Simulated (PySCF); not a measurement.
Harmonic spectrum computed at r2SCAN in the def2-TZVP basis family (core potentials from Rb on, PySCF, no spin–orbit coupling):

```json
{"symmetry": "a1", "ω (cm⁻¹)": "374", "IR (km/mol)": "22.7"}
{"symmetry": "a1", "ω (cm⁻¹)": "967", "IR (km/mol)": "10.4"}
{"symmetry": "b2", "ω (cm⁻¹)": "1007", "IR (km/mol)": "113"}
```

Task: Which molecule gave it? In each, all ligands are bound to the one heavy central atom.
A. SeO₂ (singlet)
B. GeO₂ (singlet)
C. IO₂ (doublet)
D. SO₂ (singlet)
E. SiO₂ (singlet)

Result: A. It has C2v symmetry with Se–O 1.612 Å (×2).

Timing: 5 timed runs behind this (inputs of 3 atoms) took 22 to 44 s of wall time each (median 30 s), on 2 to 4 threads of Arm Neoverse N1 or Arm Neoverse V2. The hosts were shared with other jobs, which can slow a run.
